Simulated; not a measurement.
Results of a calculation; reference values are marked as such.
Species: Ga V. Configuration: [Ar] 3d9 (the NIST ground configuration). Level of theory: scalar-relativistic Kohn-Sham, LDA (Slater exchange, Perdew-Wang correlation), spin-polarised, spherical densities, finite nucleus; open shells are filled with parallel spins first; Fermi nuclear charge, rms radius 3.9973 fm (a radial shooting solver on a logarithmic mesh with Libxc functionals).

Local quantities along the radius. ELF = 1/(1 + alpha^2) is the electron localisation function; alpha = (tau - tau_W)/tau_unif compares the Pauli kinetic energy density with that of the uniform gas (summed over spins). tau is taken from the large components.

```
   r/bohr * ELF (the largest magnitude, 1, reaches the edge; | marks zero)
 0.002403 |                                                      *
 0.003104 |                                                      *
 0.004042 |                                                      *
 0.005221 |                                                      *
 0.006744 |                                                      *
 0.008781 |                                                      *
  0.01134 |                                                      *
  0.01477 |                                                      *
  0.01908 |                                                      *
  0.02484 |                                                     *
  0.03209 |                                                    *
  0.04179 |                                             *
  0.05398 |                             *
  0.06973 |                *
   0.0908 |                  *
   0.1173 |                                 *
   0.1527 |                                          *
   0.1973 |                                         *
   0.2569 |                       *
   0.3318 |           *
   0.4321 |                          *
   0.5582 |                                        *
    0.721 |                                         *
   0.9388 |                                 *
    1.213 |                 *
    1.579 |   *
     2.04 |*
    2.656 *
    3.431 *
```

On this mesh the ELF has minima near r = 0.080, 0.33 bohr, which separate the shells, and maxima near 0.17 (0.80), 0.63 (0.78).

Cost: the calculation behind this needed 0.18 s on one thread of Arm Neoverse N1. The host was shared, so the time is rough.
